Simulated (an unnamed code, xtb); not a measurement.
One start relaxed at several levels (xtb for GFN2-xTB, else the unnamed code in def2-TZVP; the unnamed code runs unrestricted): C5H11Si (intended: SMILES [CH]=C[Si](C)(C)C), every atom displaced at random, sigma 0.10 A.

```xyz
17

C     -2.6982    -0.0112    -0.4327
C     -1.8405     0.6021    -0.0875
Si     0.0920    -0.1005     0.0517
C      0.6347     1.0065     1.4647
C      0.2259    -1.8071     0.2284
C      0.9873     0.7405    -1.2993
H     -2.7834    -1.2242    -0.9573
H     -2.0226     1.5560     0.1715
H      1.9143     0.9996     1.6116
H      0.7386     0.5851     2.4580
H      0.3278     1.9938     1.6130
H     -0.1901    -2.0493     1.2787
H     -0.1269    -2.1943    -0.5457
H      1.3428    -2.1799     0.2519
H      0.7452     1.5491    -1.7569
H      2.1540     0.4379    -1.5902
H      0.4984     0.0956    -2.4598
```
Charge 0, spin multiplicity 2.

Bonds are judged by distance (1.2 times the sum of covalent radii, 1.32 for bridging hydrogen, 1.5 where pieces are held stiffly; atoms across a flat four-ring of two O, N, S or halogen bridges, and doubly bridged s-block atoms, are not joined).

The multiplicity alone is fixed; the levels may sit in different spatial states.

| level | first stationary point | lowering from it (kcal/mol) | final structure | point group | C–C bonds (Å) | C–Si bonds (Å) | C–H bonds (Å) | lowest mode (cm⁻¹) | rough cost (core-s, shared machine) |
|---|---|---|---|---|---|---|---|---|---|
| GFN2-xTB | minimum | 0.0 | same bonds | C1 (very nearly Cs) | 1.287 | 1.904 to 1.940 | 1.069 to 1.086 | 37 | - |
| PBE | minimum | 0.0 | same bonds | Cs | 1.310 | 1.883 to 1.901 | 1.090 to 1.102 | 64 | 1000 |
| PBE0 | minimum | 0.0 | same bonds | Cs | (withheld) | (withheld) | (withheld) | 69 | 2000 |

Estimate the withheld PBE0 entries.


- PBE0, C–C bonds (Å): 1.303
- PBE0, C–Si bonds (Å): 1.872 to 1.887
- PBE0, C–H bonds (Å): 1.083 to 1.094

GFN2-xTB: Another start of this set ends 23.1 kcal/mol lower at this level (bonds 4 C–C, 10 C–H, 1 C–Si, 1 H–Si; C1).
GFN2-xTB: This xTB method has no spin polarisation; the multiplicity only sets the occupations.
PBE, PBE0: At the end point <S²> = 0.76.
